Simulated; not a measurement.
CH5NOSi, closed shell: at the end structure of a reaction step.

in.yaml

```yaml
crystal:
  periodic: [false, false, false]
  atoms:
    - {symbol: H, position_ang: [-1.225901, 1.159163, -1.794769]}
    - {symbol: N, position_ang: [-0.097785, -0.774626, -1.532767]}
    - {symbol: C, position_ang: [-0.250328, 0.081903, -0.614537]}
    - {symbol: Si, position_ang: [0.393373, 0.000105, 1.172445]}
    - {symbol: O, position_ang: [-0.941372, 1.209518, -0.868295]}
    - {symbol: H, position_ang: [0.438842, -1.576206, -1.217255]}
    - {symbol: H, position_ang: [1.306059, 1.140528, 1.430814]}
    - {symbol: H, position_ang: [-0.746591, 0.044711, 2.120569]}
    - {symbol: H, position_ang: [1.123705, -1.285196, 1.303795]}
basis:
  gaussian: {orbitals: def2-SVP}
correlation: {method: ccsd_t}
```

Launched with

```bash
dft run in.yaml --threads 4 --pin off --events-out ev --progress --plain --max-ram 9574MiB
```

Output of the program:

```
Functional definition: HF
  name "HF"
  cite "Fock, Z. Phys. 61, 126 (1930) doi:10.1007/BF01340294"
  parent pbe
  exchange = exact_x
  correlation = 0
841 factors; integrals over basis functions are off by at most 1.2e-3 eV
mean field evaluation 1: about -12480.9626 eV, gradient 3.6e1 eV
mean field evaluation 2: about -12480.9658 eV, gradient 3.6e1 eV
mean field evaluation 4: about -12484.0743 eV, gradient 3.6e0 eV
mean field evaluation 8: about -12484.1351 eV, gradient 4.2e-1 eV
mean field evaluation 16: about -12484.0699 eV, gradient 3.6e0 eV
mean field -12484.13672385 eV, -458.7835625497 hartree, gradient 1.8e-6 eV, S^2 0.000000; 0 other end points of the search recorded, 0 dependent functions left out
8 core orbitals not correlated: weight in the atoms' cores, before any rotation towards them, 1.000 or more for the frozen orbitals, at most 0.000 for the correlated occupied ones
reference -12484.13672385 eV, -458.7835625497 hartree; 12, 12 occupied and 65, 65 virtual orbitals, 841 factors
second order -15.80347614 eV of doubles, -0.00000000 eV of singles
cycle   1  -16.25536232 eV  change   -4.5e-1 eV  update   1.0e-1
cycle   2  -16.73853190 eV  change   -4.8e-1 eV  update   3.2e-2
cycle   3  -16.86489141 eV  change   -1.3e-1 eV  update   1.7e-2
cycle   4  -16.85872737 eV  change    6.2e-3 eV  update   4.2e-3
cycle   5  -16.85776639 eV  change    9.6e-4 eV  update   1.8e-3
cycle   6  -16.85811685 eV  change   -3.5e-4 eV  update   5.3e-4
cycle   7  -16.85777123 eV  change    3.5e-4 eV  update   2.3e-4
cycle   8  -16.85772577 eV  change    4.5e-5 eV  update   8.5e-5
cycle   9  -16.85774636 eV  change   -2.1e-5 eV  update   3.1e-5
cycle  10  -16.85773875 eV  change    7.6e-6 eV  update   1.1e-5
perturbative correction -0.52494410 eV, -0.0192913397 hartree
Total energy: -12501.51940670 eV, -459.4223643620 hartree
```

The lines “mean field evaluation” count trial sets of orbitals through the whole run, from several starts and some on an approximate energy, so they need not fall steadily or lie above the final value.

Hardware: 4 CPU threads of an Arm Neoverse V2, shared host. Wall time about 1.5 s.
